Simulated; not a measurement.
(Cl2In-mu-NHMe)3 (C₃H₁₂Cl₆In₃N₃) was relaxed with PBE-D4 (def2-SVP) in these states: charge -1 doublet, neutral singlet. The geometries follow in no particular order.

In the def2 sets In takes a core potential; there is no spin–orbit coupling.

A:

```xyz
27

In    1.362   -0.920    1.155
Cl   -0.232   -0.905    2.926
Cl    3.584   -1.694    1.462
N     1.479    1.208    0.570
C     1.622    2.076    1.770
In   -0.114    1.846   -0.824
Cl   -0.711    4.073   -0.258
Cl    0.868    1.249   -2.912
N    -1.920    0.607   -0.579
C    -2.666    0.904    0.675
In   -1.615   -1.554   -0.986
Cl   -2.997   -2.792    0.490
Cl   -1.899   -1.820   -3.324
N     0.474   -2.107   -0.479
C     1.377   -2.259   -1.652
H     2.330    1.293   -0.009
H     2.584    1.879    2.287
H     0.801    1.856    2.481
H     1.568    3.151    1.500
H    -2.503    0.890   -1.385
H    -3.627    0.352    0.704
H    -2.863    1.992    0.768
H    -2.068    0.575    1.547
H     0.341   -3.034   -0.040
H     1.511   -1.276   -2.145
H     0.940   -2.949   -2.402
H     2.370   -2.640   -1.338
```

B:

```
atom    x (Å)    y (Å)    z (Å)
 In1   0.8382   2.0612  -1.2318
 Cl2   0.2605  -2.2644  -0.2782
 Cl3   1.2068   1.8954  -3.7252
  N4   2.3297   0.4091  -0.5989
  C5   2.8865  -0.4716  -1.6360
 In6   1.3230  -0.4992   1.1477
 Cl7   2.9144  -1.4159   2.7161
 Cl8   1.0427   2.1130   1.6247
  N9  -0.6282  -0.3846   2.2589
 C10  -1.0586  -1.6271   2.9184
In11  -2.0083   0.4547   0.7752
Cl12  -3.8025  -1.1359   0.4994
Cl13  -2.9512   2.5607   1.4495
 N14  -1.0355   0.6997  -1.1636
 C15  -2.0125   1.0568  -2.2122
 H16   3.0788   0.9747  -0.1709
 H17   3.0919   0.0906  -2.5731
 H18   2.1472  -1.2622  -1.8717
 H19   3.8185  -0.9761  -1.2963
 H20  -0.4642   0.3720   2.9407
 H21  -2.0378  -1.5121   3.4311
 H22  -0.3000  -1.9618   3.6580
 H23  -1.1638  -2.4199   2.1530
 H24  -0.6588  -0.2483  -1.3590
 H25  -2.4770   2.0351  -1.9728
 H26  -2.8296   0.3060  -2.2846
 H27  -1.5101   1.1498  -3.1986
```

Problem. Judge from the bond lengths which geometry belongs to which state (an estimate).

Solution. A is the neutral singlet (In1–Cl2 2.383 Å, In6–Cl8 2.383 Å, In1–Cl3 2.373 Å); B is the charge -1 doublet (In1–Cl2 4.467 Å, In6–Cl8 2.670 Å, In1–Cl3 2.526 Å).

Of two timed runs behind this (PBE-D4/def2-SVP relaxation; inputs of 27 atoms), the shorter needed 37 s of wall time and the longer 4.6 min, on one NVIDIA H100 GPU, with 2 threads of AMD EPYC 7R13. Launch command: `dft run in.yaml --threads 2 --pin off --events-out ev --progress --plain --max-ram 22528MiB --backend cuda --devices 0, --max-vram 18GiB`. The hosts and some GPUs were shared with other jobs. The program was a development build.
